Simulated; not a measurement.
Question: Predict a relaxed structure of Hg(OMe)2 (C2H6HgO2), charge 0, singlet, at PBE-D4/def2-SVP.

Answer: 
```csv
atom,x (Å),y (Å),z (Å)
Hg1,-0.385,-0.075,-0.609
O2,-0.886,1.859,-0.688
C3,-1.117,2.549,0.522
H4,-0.219,2.620,1.184
H5,-1.954,2.132,1.134
H6,-1.401,3.590,0.250
O7,-0.026,-2.036,-0.760
C8,1.230,-2.527,-0.342
H9,1.435,-2.387,0.747
H10,2.097,-2.101,-0.905
H11,1.227,-3.624,-0.533
```
Point group C2 (tolerance 0.1 Å). The metal has 2 neighbours: O 2.00 Å, O 2.00 Å. This is one stationary point.

In the def2 sets Hg takes a core potential; there is no spin–orbit coupling.

Timing: the PBE-D4/def2-SVP relaxation behind this (11 atoms in its input) took 21 s of wall time on 4 threads of Intel Xeon Platinum 8259CL. The host was shared with other jobs. The program was a development build.
